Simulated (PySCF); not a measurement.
One of the candidates below gave these computed data.

All candidates are C8H12.

| technique | computed result |
| --- | --- |
| Rotational structure | rotational constants A, B, C: 3.608, 1.992, 1.833 GHz [GFN2-xTB] |
| 13C NMR | chemical shifts (computed TMS as zero) by class: 155.1 (1 C), 136.9 (1 C), 52.3 (1 C), 49.6 (1 C), 45.7 (1 C), 29.9 (1 C), 26.8 (1 C), 18.1 (1 C) ppm [GIAO PBE0/pcSseg-1] |
| 1H NMR | chemical shifts (computed TMS as zero) by class: 5.95 (1 H), 2.64 (1 H), 2.42 (1 H), 1.91 (3 H), 1.78 (1 H), 1.68 (1 H), 1.43 (1 H), 1.14 (1 H), 1.03 (1 H), 1.01 (1 H) ppm [GIAO PBE0/pcSseg-1] |
| Dipole | 0.33 D [PBE0/pcSseg-1] |

Electronic properties: PySCF, gas phase, density fitting. Levels stand in brackets. Isolated species at its GFN2-xTB geometry, gas phase. Each NMR value is the plain mean over a class of atoms that symmetry, rotation or inversion makes alike.

Question: Which candidate is it?
A. `C=C(CC)[C@H]1[C@@H]2C[C@@H]21`
B. `CC1=CC=C[C@@H](C)C1`
C. `CC1=C[C@@H]2CC[C@H]1C2`

Answer: C. It is `CC1=C[C@@H]2CC[C@H]1C2`. Numbering: `[CH3:1][C:2]1=[CH:3][C@@H:4]2[CH2:5][CH2:6][C@H:7]1[CH2:8]2`. Its formula, C8H12, gives 3 degrees of unsaturation: 2 rings and 1 π bond in the structure found. 8 carbons fall into 8 classes; from least to most shielded: fully substituted alkene carbon [C2] (155.1 ppm), alkene CH carbon [C3] (136.9 ppm), ring CH2 carbon [C8] (52.3 ppm), sp3 carbon at a ring junction [C7] (49.6 ppm), sp3 carbon at a ring junction [C4] (45.7 ppm), ring CH2 carbon [C5] (29.9 ppm), ring CH2 carbon [C6] (26.8 ppm), allylic carbon [C1] (18.1 ppm). Hydrogen classes from least to most shielded: 1 H on an alkene CH carbon, C3 (5.95 ppm), 1 H on an sp3 carbon at a ring junction, C4 (2.64 ppm), 1 H on an sp3 carbon at a ring junction, C7 (2.42 ppm), 3 H on an allylic carbon, C1 (1.91 ppm), 1 H on a ring CH2 carbon, C5 (1.78 ppm), 1 H on a ring CH2 carbon, C6 (1.68 ppm), 1 H on a ring CH2 carbon, C8 (1.43 ppm), 1 H on a ring CH2 carbon, C5 (1.14 ppm), 1 H on a ring CH2 carbon, C8 (1.03 ppm), 1 H on a ring CH2 carbon, C6 (1.01 ppm). The optimised geometry has point group C1 and is an asymmetric top.

The others, at the same levels:
- `CC1=CC=C[C@@H](C)C1` fails: its computed 13C shifts are 141.5 (1 C), 136.4 (1 C), 130.5 (1 C), 125.3 (1 C), 38.2 (1 C), 31.4 (1 C), 27.5 (1 C), 19.1 (1 C) ppm, 1H shifts are 6.14 (1 H), 6.01 (1 H), 5.97 (1 H), 2.61 (1 H), 2.13 (1 H), 1.90 (3 H), 1.74 (1 H), 0.91 (3 H) ppm and rotational constant A is 3.098 GHz (against 3.608 GHz).
- `C=C(CC)[C@H]1[C@@H]2C[C@@H]21` fails: it has 7 carbon classes against 8; its computed 13C shifts are 159.0 (1 C), 119.4 (1 C), 47.8 (1 C), 37.3 (1 C), 26.4 (1 C), 15.8 (1 C), 4.1 (2 C) ppm, 1H shifts are 5.24 (1 H), 5.14 (1 H), 2.15 (2 H), 1.80 (2 H), 1.27 (1 H), 1.15 (3 H), 1.13 (1 H), 0.23 (1 H) ppm and smallest rotational constant is 1.148 GHz (against 1.833 GHz).

Each candidate is one conformer, not necessarily the lowest. Dipoles, sizes and rotational constants follow the conformer. The torsions of the flexible species, by atom-mapped SMILES:
- `[CH2:1]=[C:2]([CH2:3][CH3:4])[C@H:5]1[C@@H:6]2[CH2:7][C@H:8]12`: C1–C2–C3–C4 -117°, C1–C2–C5–C6 -116°

The conformers of `CC1=C[C@@H]2CC[C@H]1C2` aren't listed.

Cost: 5 timed runs behind this (inputs of 20 atoms) needed 27 to 58 s of wall time each (median 39 s), on one thread of Arm Neoverse V1 or Arm Neoverse V2 (where recorded). Some hosts were shared with other jobs, which can slow a run.
